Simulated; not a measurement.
`CO[CH2][GeH3]` + `O=CO` → `O=C[O][GeH3]` + `COC`  (ligand exchange at a Ge–C bond)

Calculated with an electronic-structure code (gas phase, PBE0-D4/def2-TZVP geometries, no zero-point term in ΔE). CBS: MP2 limit from def2 TZ/QZ plus the TZ coupled-cluster correction, frozen cores. This one scheme is used for every species. DFT in def2-TZVPP. B3LYP here is the variant with VWN-RPA as its local correlation; programs differ in this. HSE06 is defined as in plane-wave codes. For Ge outer-core shells are correlated without core-valence functions, which leaves a few kJ/mol of doubt a bond. Scalar relativity is left out up to krypton. One conformer a species, not always the lowest.

`CO[CH2][GeH3]`:

Cartesian coordinates in Å:
```
C 0.775 -0.436 -1.839
O 0.287 -0.693 -0.550
C -0.094 0.479 0.122
Ge -0.759 -0.013 1.907
H 1.663 0.210 -1.809
H 0.014 0.051 -2.466
H 1.046 -1.392 -2.287
H -0.883 1.014 -0.428
H 0.754 1.172 0.225
H -1.178 1.271 2.647
H 0.349 -0.718 2.703
H -1.974 -0.944 1.776
```

`O=CO`:

Z-matrix (Å, degrees):
```
C
O 1 1.194
O 1 1.335 2 125.1
H 1 1.099 2 125.1 3 -180.0
H 3 0.969 1 107.3 2 0.0
```

`O=C[O][GeH3]`:

Z-matrix (Å, degrees):
```
Ge
O 1 1.840
H 1 1.528 2 108.6
H 1 1.531 2 100.3 3 118.0
H 1 1.528 2 108.6 3 -124.0
C 2 1.318 1 113.7 3 62.0
O 6 1.203 2 124.7 1 0.0
H 6 1.101 2 111.6 1 -180.0
```

`COC`:

Cartesian coordinates in Å:
```
C 0.125 -1.143 0.166
O 0.139 -0.137 -0.807
C -0.108 1.127 -0.260
H 0.896 -0.975 0.932
H 0.324 -2.091 -0.334
H -0.851 -1.204 0.669
H 0.653 1.401 0.485
H -0.082 1.851 -1.075
H -1.095 1.171 0.224
```

```tsv
level	ΔE (kJ/mol)	difference from CCSD(T)/CBS
PBE-D4	-51.5	5.2
revPBE-D4	-52.5	4.2
BLYP-D4	-59.2	-2.5
B97M-V	-64.4	-7.7
PBE0-D4	-53.0	3.7
B3LYP-D4	-60.1	-3.4
r2SCAN0-D4	-58.6	-1.9
HSE06-D4	-52.8	3.9
BHLYP-D4	-64.4	-7.7
CAM-B3LYP-D4	-61.2	-4.5
ωB97X-V	-60.4	-3.7
ωB97M-V	-58.3	-1.6
B2PLYP	-62.3	-5.6
PBE-QIDH	-58.1	-1.4
PBE	-51.8	4.9
revPBE	-51.6	5.1
BLYP	-59.3	-2.6
r2SCAN	-59.8	-3.1
PBE0	-53.4	3.3
B3LYP	-60.4	-3.7
r2SCAN0	-59.0	-2.3
HSE06	-53.3	3.4
BHLYP	-64.8	-8.1
CAM-B3LYP	-61.7	-5.0
LC-ωPBE	-55.7	1.0
RPA@PBE/def2-TZVPP	-60.0	-3.3
HF/def2-SVP	-68.8	-12.1
MP2/def2-SVP	-62.0	-5.3
CCSD/def2-SVP	-61.6	-4.9
CCSD(T)/def2-SVP	-61.6	-4.9
HF/def2-TZVPP	-72.8	-16.1
MP2/def2-TZVPP	-59.9	-3.2
SCS-MP2/def2-TZVPP	-63.9	-7.2
CCSD/def2-TZVPP	-59.4	-2.7
CCSD(T)/def2-TZVPP	-59.1	-2.4
HF/def2-QZVPP	-74.2	-17.5
MP2/def2-QZVPP	-59.0	-2.3
SCS-MP2/def2-QZVPP	-63.0	-6.3
HF/CBS(def2)	-74.4	-17.7
CCSD/CBS(def2)	-56.9	-0.2
CCSD(T)/CBS	-56.7	0
```

Largest T1 diagnostic among the species: 0.016.

At CCSD(T), def2-SVP lies −4.9 kJ/mol from the extrapolated value and def2-TZVPP −2.4 kJ/mol. In def2-TZVPP, CCSD(T) changes the Hartree–Fock value by +13.7 kJ/mol (the triples alone add +0.2 kJ/mol) and MP2 changes it by +12.9 kJ/mol.

CCSD(T)/CBS has its own doubt, a few kJ/mol and more with outer-core shells, so smaller differences from it don't rank the levels.

Wall times of runs on species here (5 to 12 atoms): revPBE-D4/def2-TZVPP single point (4 runs), 0.9 to 2 s each on 2 to 4 threads; LC-wPBE/def2-TZVPP single point (4 runs), 1.1 to 2.6 s each on 2 to 4 threads; B3LYP-D4/def2-TZVPP single point (4 runs), 1.3 to 4.5 s each on 2 to 4 threads; wB97X-V/def2-TZVPP single point (4 runs), 3 to 7.5 s each on 2 to 4 threads; MP2/def2-QZVPP single point (3 runs), 7 to 29 s each on 2 to 4 threads; CCSD(T)/def2-QZVPP single point, 8 min on 2 threads. They ran on various AMD EPYC, Arm Neoverse and Intel Xeon processors. The hosts were shared, so the times are rough. The program was a development build.
